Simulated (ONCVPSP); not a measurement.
## Logarithmic derivatives: Fr, ONCV

ONCVPSP 4.0.1 input, shortened (lines: element, Z, core and valence counts, functional; n l f; lmax; l rc ep ncon nbas qcut; lloc lpopt rc5 dvloc0; l nproj debl; icmod fcfact rcfact), BLYP, fully relativistic:

```
  Fr 87.00   13    3  -106131      upf
    1    0    2.00
    2    0    2.00
    2    1    6.00
    3    0    2.00
    3    1    6.00
    3    2   10.00
    4    0    2.00
    4    1    6.00
    4    2   10.00
    4    3   14.00
    5    0    2.00
    5    1    6.00
    5    2   10.00
    6    0    2.00
    6    1    6.00
    7    0    1.00
    2
    0    2.75    0.00    4    9    5.40
    1    3.30    0.00    4    7    4.30
    2    2.95    0.26    4    7    3.30
    4    5    2.45    0.00
    0    2    2.20
    1    3    3.50
    2    2    2.70
    1    0.15    0.00
```

Open shells are filled in proportion to 2j + 1.

The phase is arctan(r·R′/R) of the radial function R(r), unwrapped; energies in Ha, scanned from -3 to 5 Ha. A pole is an energy at which the radial function vanishes at the test radius. The pseudo phase is shifted by a multiple of π to meet the all-electron one at the reference energy, and phase errors are pseudo minus all-electron; the curves can meet again beyond the range given. Levels narrower than the energy grid can be missing from the lists of poles.

| channel | radius (bohr) | reference energy (Ha) | poles, all-electron | poles, pseudo | unbroken range about the reference energy with phases within 0.05 rad | phase error 1 Ha above the reference energy (rad) |
| --- | --- | --- | --- | --- | --- | --- |
| s | 2.80 | -0.08 | -0.85, 2.61 | -0.85, 2.60 | below 4.1 | +0.000 |
| p3/2 | 3.34 | -0.40 | -0.21, 2.13 | -0.21, 2.12 | below 0.5 | -0.087 |
| p1/2 | 3.34 | -0.56 | -0.46, 1.79 | -0.46, 1.77 | below 0.3 | -0.106 |
| d5/2 | 3.00 | 0.26 | -2.01, 0.98, 4.30 | 0.97, 4.17 | -2.0 to 2.2 | -0.003 |
| d3/2 | 3.00 | 0.26 | -2.20, 0.91, 4.18 | 0.90, 4.08 | -2.2 to 2.0 | -0.005 |

Phases in the p1/2 channel:

```
E (Ha)  all-electron  pseudo
 -2.98         1.423   1.423
 -2.76         1.415   1.415
 -2.54         1.406   1.406
 -2.32         1.396   1.396
 -2.10         1.383   1.383
 -1.88         1.367   1.367
 -1.66         1.345   1.345
 -1.44         1.315   1.315
 -1.22         1.267   1.267
 -1.00         1.170   1.169
 -0.78         0.781   0.778
 -0.56        -1.331  -1.331
 -0.34        -1.694  -1.695
 -0.12        -1.854  -1.859
  0.10        -2.070  -2.087
  0.32        -2.628  -2.702
  0.54        -3.787  -3.864
  0.76        -4.307  -4.334
  0.98        -4.492  -4.505
  1.20        -4.585  -4.593
  1.42        -4.644  -4.649
  1.64        -4.687  -4.691
  1.86        -4.724  -4.727
  2.08        -4.760  -4.762
  2.30        -4.799  -4.801
  2.52        -4.851  -4.852
  2.74        -4.932  -4.933
  2.96        -5.110  -5.110
  3.18        -5.787  -5.790
  3.40        -7.177  -7.185
  3.62        -7.544  -7.549
  3.84        -7.665  -7.669
  4.06        -7.726  -7.730
  4.28        -7.765  -7.768
  4.50        -7.792  -7.795
  4.72        -7.813  -7.816
  4.94        -7.831  -7.834
```

Timing: the ONCVPSP run behind this took 7.8 s (wall time) on one thread (processor not recorded).
